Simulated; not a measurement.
The lawrencium ion Lr4+, 99 electrons, occupied as [Rn] 5f13. Calculated with a radial shooting solver on a logarithmic mesh with Libxc functionals: scalar-relativistic Kohn-Sham, SCAN, spin-polarised, spherical densities, finite nucleus; open shells are filled with parallel spins first (spin-orbit coupling, left out, can overturn this in heavy ions); meta-GGA in the generalised Kohn-Sham scheme; Fermi nuclear charge, rms radius 5.95 fm (estimated from 0.836 A^(1/3) + 0.57 fm).

Unscreened Slater integrals over Kohn-Sham orbitals (eV). They are taken over the spin-up orbitals.

| integral | value |
|---|---|
| F0(5f,5f) | 26.031 |
| F2(5f,5f) | 13.015 |
| F4(5f,5f) | 8.5475 |
| F6(5f,5f) | 6.2969 |
| F0(5f,6p) | 19.482 |
| F2(5f,6p) | 8.2379 |
| G2(5f,6p) | 4.8473 |
| G4(5f,6p) | 3.6645 |
| F0(5f,6s) | 22.766 |
| G3(5f,6s) | 6.6643 |
| F0(6p,6p) | 16.908 |
| F2(6p,6p) | 9.3372 |
| F0(6p,6s) | 18.522 |
| G1(6p,6s) | 11.302 |
| F0(6s,6s) | 21.008 |

Derived for the open shells (J is the average intra-shell exchange parameter used in DFT+U). 5f: F4/F2 = 0.657, F6/F2 = 0.484, J = (286 F2 + 195 F4 + 250 F6)/6435 = 1.082 eV.

Cost: the calculation behind this took 0.35 s on one thread (processor not recorded).
